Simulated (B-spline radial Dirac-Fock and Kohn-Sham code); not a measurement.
## Core and valence levels of Fm³⁺

System: fermium as Fm³⁺, [Rn] 5f9 6d2 (not the ground configuration); nuclear rms radius 5.8852 fm (A = 257).

Level of theory: ΔSCF Dirac-Fock with Breit, self-energy and vacuum polarisation, finite nucleus, configuration average; a B-spline atomic structure program. Correlation energy is missing from these numbers. Energies are counted from the vacuum level.

All terms are in eV, carry their sign (relaxation lowers the binding energy) and add up to the binding energy; ⟨r⟩ is the mean radius of the orbital in the initial state.

```
subshell  −ε (Koopmans)  relaxation    Breit  self-energy  vacuum polarisation  binding energy  ⟨r⟩ (bohr)
      1s       143074.7     -113.72  -645.24      -483.80               137.63        141969.6       0.012
      2s        27848.5      -68.19   -83.85       -84.07                23.44         27635.9       0.049
   2p1/2        26913.5      -74.74  -139.10       -11.23                 3.77         26692.2       0.040
   2p3/2        21061.9      -66.71   -68.80        -7.85                -0.65         20917.8       0.051
      3s         7338.3      -39.37   -17.21       -19.76                 5.57          7267.5       0.129
   3p1/2         6910.0      -41.24   -28.87        -3.19                 1.00          6837.7       0.121
   3p3/2         5520.3      -36.80   -13.33        -2.17                -0.21          5467.8       0.141
   3d3/2         4859.4      -40.88   -12.34         1.14                -0.23          4807.1       0.121
   3d5/2         4594.2      -39.50    -8.19         0.49                -0.21          4546.8       0.127
      4s         2038.5      -19.33    -4.16        -5.43                 1.54          2011.2       0.279
   4p1/2         1838.9      -19.61    -7.10        -0.78                 0.27          1811.7       0.276
   4p3/2         1457.3      -17.28    -2.78        -0.52                -0.07          1436.6       0.314
   4d3/2         1143.5      -17.76    -2.21         0.35                -0.07          1123.8       0.308
   4d5/2         1075.4      -17.10    -1.18         0.18                -0.07          1057.2       0.318
   4f5/2          661.8      -18.38    -0.20         0.33                -0.06           643.5       0.302
   4f7/2          643.1      -18.01     0.27         0.26                -0.05           625.6       0.307
      5s          519.1       -8.33    -0.99        -1.44                 0.41           508.7       0.570
   5p1/2          434.5       -8.03    -1.66        -0.17                 0.06           424.7       0.588
   5p3/2          336.1       -6.72    -0.53        -0.10                -0.02           328.7       0.665
   5d3/2          209.3       -5.96    -0.30         0.10                -0.02           203.1       0.726
   5d5/2          194.2       -5.59    -0.08         0.06                -0.02           188.5       0.752
      5f          53.64       -3.55     0.14         0.05                -0.01           50.28       1.009
      6s          109.9       -1.89    -0.19        -0.32                 0.09           107.6       1.235
   6p1/2          81.02       -1.63    -0.29        -0.03                 0.01           79.08       1.343
   6p3/2          62.31       -1.08    -0.07        -0.01                -0.01           61.15       1.562
      6d          31.05       -0.37     0.00         0.01                 0.00           30.69       2.203
```

For the deepest level, K (1s), the Breit terms make up -0.454 % of the binding energy, QED -0.244 % and orbital relaxation -0.080 %.

Spin-orbit splittings: 2p 5774.4 eV, 3p 1369.9 eV, 3d 260.3 eV, 4p 375.1 eV, 4d 66.61 eV, 4f 17.92 eV, 5p 95.97 eV, 5d 14.54 eV.

Values without a named source are computed, but for edge energies of neutral atoms, which are taken from tables.
